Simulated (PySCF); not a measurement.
H6GaNO (SMILES N.[OH][GaH2]), singlet, geometry from GFN2-xTB (such geometries of metal compounds can be far from the true shape). Base run: PySCF with HF/6-31G, TDA.

Input for PySCF:
```python
from pyscf import gto, scf, tdscf

mol = gto.Mole()
mol.atom = '''
    Ga   -0.345727   -0.137813    0.331759
    H     0.133480   -1.078313    1.456274
    H    -1.786997   -0.257487   -0.204090
    O     0.388596    1.433018    0.258961
    H     0.334730    2.257283    0.728752
    N     0.825891   -0.798781   -1.350163
    H     0.614019   -0.136893   -2.095703
    H     0.737725   -1.743587   -1.715265
    H     1.794587   -0.641477   -1.075033
'''
mol.basis = '6-31g'
mol.charge = 0
mol.spin = 0
mol.verbose = 3
mol.build()

mf = scf.RHF(mol)
mf.kernel()
td = mf.TDA()
td.nstates = 5
td.kernel()
td.analyze()
```

Each row names what was changed in the base input (with any setting that the change needs).

| change | first excitation (eV) | oscillator strength of the first | second (eV) | core-seconds (rough) |
|---|---|---|---|---|
| base | 7.52 | 0.009 | 8.32 | 3 |
| nstates = 10 | 7.52 | 0.009 | 8.32 | 3 |
| states = triplets | … | - | … | 3 |
| functional = bhandhlyp | 6.40 | 0.004 | 6.91 | 10 |
| response = full linear response | 7.50 | 0.008 | 8.31 | 7 |
| functional = blyp | … | … | … | 10 |
| functional = camb3lyp | … | … | … | 20 |
| guess vectors = 13 for 5 states | 7.52 | 0.009 | 8.32 | 3 |
| nstates = 2 | 7.52 | 0.009 | 8.32 | 2 |
| functional = lc_wpbe | 6.51 | 0.009 | 7.08 | 20 |
| conv_tol = 1e-3 | 7.52 | 0.009 | 8.32 | 2 |

### Question
Complete the blanks.

### Answer

- states = triplets, first excitation (eV): 7.07
- states = triplets, second (eV): 7.82
- functional = blyp, first excitation (eV): 4.52
- functional = blyp, oscillator strength of the first: 0.000
- functional = blyp, second (eV): 5.41
- functional = camb3lyp, first excitation (eV): 5.97
- functional = camb3lyp, oscillator strength of the first: 0.003
- functional = camb3lyp, second (eV): 6.41

An iterative solver can miss low states, so a row lists the states that it found.
